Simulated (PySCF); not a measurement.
**[Yb(mal)]2+ at several levels of theory**

Computed with PySCF 2.14.0 (density fitting, no spin-orbit coupling) at the geometry relaxed with PBE0:

```xyz
9
[Yb(mal)]2+ (singlet in the valence; each metal's 4f electrons, 13 of them, lie in its core potential, out of spins and levels)
Yb    0.0000    0.0000   -0.4510
O     1.2928    0.0000    1.0701
O    -1.2928    0.0000    1.0701
C     1.2162    0.0000    2.3728
C    -1.2162    0.0000    2.3728
C     0.0000    0.0000    3.0506
H     2.1778    0.0000    2.9084
H    -2.1778    0.0000    2.9084
H     0.0000    0.0000    4.1435
```

```csv
level,basis,state,HOMO (eV),gap (eV),charge on Yb1 (e),population of f-type functions on Yb1 (polarisation alone where 4f lies in the core),dipole about the centre of mass (D),largest force component (eV/Å)
PBE0,"Yb lcecp-1-SVP with ECP59, O def2-SVP, C def2-SVP, H def2-SVP",singlet,-17.11,4.53,1.81,0.05,0.55,0.01
PBE0,"Yb lcecp-1-TZVP with ECP59, O def2-TZVP, C def2-TZVP, H def2-TZVP",singlet,-16.97,4.51,1.97,0.05,0.53,0.57
```

In the lcecp rows the 4f levels are missing from HOMO and gap, and the state counts the valence alone.

Charges are Mulliken's, which hang on the basis. The relaxation used the grid (50, 194), these runs (75, 302) or, all-electron (x2c bases, spin-free X2C Hamiltonian), (99, 590).

(1) A further run in the first row's basis gives HOMO (eV) -16.90, gap (eV) 3.90, charge on Yb1 (e) 1.77, population of f-type functions on Yb1 (polarisation alone where 4f lies in the core) 0.05, dipole about the centre of mass (D) 0.70, largest force component (eV/Å) 0.36. Which level was it?
A. BP86
B. B3LYP

An lcecp potential fixes the number of 4f electrons, so in runs with it no electron can move into or out of that shell.

## Answers

(1) B. The others give HOMO -16.28 eV (BP86).

Time and hardware: 4 timed runs behind this (inputs of 9 atoms) took 8.8 to 28 s of wall time each, on 2 threads of Arm Neoverse V1. The hosts were shared with other jobs.
